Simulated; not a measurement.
HF$_{4}$OW (SMILES [OH][W+]([F])([F])([F])[F]), charge +1, singlet, geometry from GFN2-xTB (such geometries of metal compounds can be far from the true shape) (the multiplicity is a formal guess) (core potentials on W). Base run: CAM-B3LYP/def2-SV(P).

The program was given this input:
Input:
```yaml
crystal:
  periodic: [false, false, false]
  atoms:
    - {symbol: W, position_ang: [0.00517043, 0.01064127, 0.00015456]}
    - {symbol: F, position_ang: [1.57163266, -0.84182049, -0.33845170]}
    - {symbol: F, position_ang: [-0.58071913, 0.17421454, 1.71045465]}
    - {symbol: F, position_ang: [-1.08889765, 0.46594466, -1.37493200]}
    - {symbol: F, position_ang: [-0.77847316, -1.60217707, -0.02327098]}
    - {symbol: O, position_ang: [0.78657628, 1.61885412, 0.02351321]}
    - {symbol: H, position_ang: [1.21289358, 2.49625856, 0.03625716]}
basis:
  gaussian:
    orbitals: def2-SV_P_.json
hamiltonian:
  xc: cam_b3lyp
total_charge: 1
```
The basis file holds def2-SV(P) in the JSON format of the Basis Set Exchange.

Each row names what was changed in the base input (with any setting that the change needs).

| change | ΔE vs base (eV) | <S^2> |
|---|---|---|
| base | 0.00 | 0.000 |
| charge = 0; multiplicity = 2; reference = restricted open-shell | -8.13 | 0.750 |
| charge = 1; multiplicity = 5; reference = restricted open-shell | 10.73 | 6.000 |
| reference = unrestricted | 0.00 | 0.000 |
| charge = 1; multiplicity = 3 | 5.00 | 2.005 |
| charge = 3; multiplicity = 1 | 50.15 | 0.000 |
| charge = 2; multiplicity = 2 | 20.44 | 0.766 |
| charge = 0; multiplicity = 2 | -8.15 | 0.752 |
| charge = 1; multiplicity = 5 | 10.59 | 6.010 |
| charge = 2; multiplicity = 2; reference = restricted open-shell | 20.52 | 0.750 |
| charge = 2; multiplicity = 4; reference = restricted open-shell | 25.06 | 3.750 |
| charge = 2; multiplicity = 4 | 24.94 | 3.758 |

All states are at the same geometry, so the differences are vertical. Another spin state of an ion may lie lower. Anions depend strongly on diffuse functions, and one that lies above the neutral species isn't bound at this level. A row whose <S^2> is well above S(S+1) is a mixture of spin states.
